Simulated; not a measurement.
`OC[SiH](F)S` + `C[S][Zn][OH]` → `OC[SiH](O)S` + `C[S][Zn][F]`  (redistribution)

Gas-phase electronic energies from the program, PBE0-D4/def2-TZVP geometries. CCSD(T)/CBS adds triple-zeta CCSD(T) − MP2 to the extrapolated MP2 energy (def2 sets, frozen cores). DFT in def2-TZVPP. B3LYP here is the variant with VWN-RPA as its local correlation; programs differ in this. Scalar relativity is left out up to krypton. One conformer a species, not always the lowest.

```csv
level,ΔE (kJ/mol)
PBE-D4,7.1
r2SCAN-D4,7.1
PBE0-D4,5.1
B3LYP-D4,5.9
ωB97M-V,6.1
B3LYP,7.9
SCS-MP2/def2-TZVPP,10.0
HF/def2-QZVPP,-1.7
```

(1) What does CCSD(T)/CBS give? (An estimate is asked.)

Largest T1 diagnostic among the species: 0.015.

Answers

(1) The calculation gave: +6.5 kJ/mol. The listed levels differ from it by 0.6, 0.6, -1.4, -0.6, -0.4, 1.4, 3.5, -8.2 kJ/mol.

In def2-TZVPP, CCSD(T) changes the Hartree–Fock value by +9.2 kJ/mol (the triples alone add +1.1 kJ/mol) and MP2 changes it by +11.5 kJ/mol.

CCSD(T)/CBS has its own doubt, a few kJ/mol, so smaller differences from it don't rank the levels.

Wall times of runs on species here (7 to 11 atoms): PBE-D4/def2-TZVPP single point (4 runs), 1.6 to 2.7 s each; CCSD(T)/def2-TZVPP single point (2 runs), 2.3 to 3.2 min each. They ran on 4 threads of Arm Neoverse V2 or Intel Xeon Platinum 8488C. The hosts were shared, and the program was a development build.
